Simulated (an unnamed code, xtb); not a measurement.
# Ranking isomers of CH2FNTe

14 gas-phase structures of CH2FNTe, found in a search over its isomers (lower ones may exist). Each was relaxed with GFN2-xTB:

A. `F[Te]1=NC1`, a singlet
B. `FCN=[Te]`, a singlet
C. a singlet given by its coordinates
D. `F[C@@H]1N[Te]1`, a singlet
E. `[H]/N=C\[Te]F`, a singlet
F. `C=N[Te]F`, a singlet
G. `F/C=[NH+]\[Te-]`, a singlet
H. `F/C=[NH+]/[Te-]`, a singlet
I. `F/C=N/[TeH]`, a singlet
J. `NC(F)=[Te]`, a singlet
K. a singlet given by its coordinates
L. `[H]/N=C(\F)[TeH]`, a singlet
M. `[H]/N=C/[Te]F`, a singlet
N. `F/C=N\[TeH]`, a singlet

K (Å):

```xyz
6

C     0.2335    1.1321    1.4230
F    -1.5027   -0.3713   -0.5599
N    -0.9406    1.6966    1.4721
Te    0.4141   -0.4503    0.1031
H    -1.0815    2.4782    2.0986
H    -1.7462    1.4185    0.9152
```

Close contacts (Å): C1–N3 1.30, C1–Te4 2.07, F2–Te4 2.03, N3–H5 1.01, N3–H6 1.02.

C (Å):

```xyz
6

C     1.8151   -0.1070    0.2954
F     0.8445    0.6818   -2.4669
N     2.2496    0.9171    0.0500
Te    1.8960    2.3490   -2.1406
H     1.4137   -1.0563    0.5310
H     1.3918    2.8466   -3.6405
```

Close contacts (Å): C1–N3 1.14, F2–Te4 2.00, N3–Te4 2.64, C1–H5 1.06, Te4–H6 1.66.

Make a reasoned guess at their ranking by r2SCAN-D4/def2-SVP single-point energy.

Calculated order at r2SCAN-D4/def2-SVP: J (0.0), L (51.7), N (71.2), H (78.3), G (80.1), E (84.4), I (93.2), M (98.6), D (118.1), F (129.7), K (162.2), C (167.5), B (187.6), A (267.1) kJ/mol. Less than 1 kcal/mol parts H and G, so the order within that pair means little.

Energies above the lowest of each column, in kJ/mol; the last columns are at B3LYP-D3(BJ)/def2-SVP geometries and were run for some of them only (a dash: not run or not comparable):

```tsv
structure	GFN2-xTB	HF/STO-3G	r2SCAN-D4/def2-SVP	B3LYP-D3(BJ)/def2-SVP	CCSD(T)/def2-TZVP
J	76.6	0.0	0.0	0.0	0.0
L	40.8	49.3	51.7	44.5	33.5
N	11.4	44.2	71.2	57.6	–
H	77.3	81.9	78.3	56.0	60.7
G	89.8	87.1	80.1	59.4	–
E	20.9	156.9	84.4	–	–
I	35.2	59.2	93.2	–	–
M	31.3	157.9	98.6	–	–
D	81.1	98.4	118.1	–	–
F	0.0	164.5	129.7	–	–
K	114.9	283.5	162.2	–	–
C	66.3	249.2	167.5	–	–
B	94.8	178.2	187.6	–	–
A	103.2	447.7	267.1	–	–
```

CCSD(T)/def2-TZVP puts J lowest of those it was run on; GFN2-xTB picks F. Flexible structures stand in one conformer each, not always the lowest. Frequencies (B3LYP-D3(BJ)/def2-SVP) were run for H, J, L alone. Atoms past krypton carry core potentials in the def2 sets, without spin–orbit terms.

Over these structures GFN2-xTB departs from r2SCAN-D4/def2-SVP by 44.2 kJ/mol on average once a common shift is removed. The r2SCAN-D4/def2-SVP energy: about 2.3 s on a shared host (unnamed code).

Hardware used for the timed runs behind this: one thread of Arm Neoverse V1. The machines were shared with other jobs. The unnamed code was a development build.
